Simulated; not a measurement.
## Four-centre ligand exchange

Start structure (AlH$_{3}$OF$_{2}$, closed shell), relaxed at PBE0-D4/def2-TZVP:

Al1  (-0.348, 0.070, -0.523)
O2  (1.154, 0.824, -0.550)
F3  (-0.538, -1.506, -0.945)
F4  (-1.692, 0.986, -0.329)
H5  (0.061, -0.197, 1.598)
H6  (-0.598, -0.568, 1.569)
H7  (1.961, 0.390, -0.821)
(Å)

The step: AlHOF₂ ([OH][Al]([F])[F]) + H₂ → AlHF₂ ([F][AlH][F]) + H₂O (still joined by a long Al–O bond); bonds formed: Al1–H6, O2–H5; bonds broken: H5–H6; bonds weakened to dative contacts: Al1–O2. Program: an electronic-structure code. Basis: def2-TZVPP and def2-QZVPP. Cores are frozen in the correlated methods. Extrapolation: Hartree–Fock as exp(−7.88 √X), correlation as X^−2.97. Energies below are by CCSD(T) at an estimated basis limit (MP2 extrapolated from triple and quadruple zeta, plus CCSD(T) − MP2 in triple zeta).

Question: What are the electronic barrier and the energy of the step, from the start structure to the end structure? (To be estimated.)

Answer: The calculation gives: Barrier 25.15 kcal/mol; step energy 3.92 kcal/mol (uphill); reverse barrier, their difference, 21.23 kcal/mol. Barrier and step energy count from the start structure, the reverse barrier from the end structure.

The saddle point: One imaginary mode of 1217i cm⁻¹.
| pair | start (Å) | saddle (Å) | end (Å) |
| --- | --- | --- | --- |
| Al1–H6 | 2.20 | 1.74 | 1.58 |
| O2–H5 | 2.62 | 1.24 | 0.96 |
| Al1–O2 | 1.68 | 1.81 | 1.97 |
| H5–H6 | 0.76 | 1.07 | 2.85 |

Zero-point energy (harmonic, PBE0-D4): ZPE is 20.57 kcal/mol at the start and 21.17 kcal/mol at the saddle, so the barrier goes from 25.15 to 25.75 kcal/mol.

T1 diagnostic: at most 0.013.

Labels in which every atom is bracketed show which atoms are joined, not bond orders.

For scale, one of the runs: CCSD(T)/def2-TZVPP, 177 basis functions (an equivalent command: `dft run in.yaml --threads 2`). Time: 30 s of wall clock on 2 CPU threads; the host was shared. Peak host memory: 1.8 GiB.
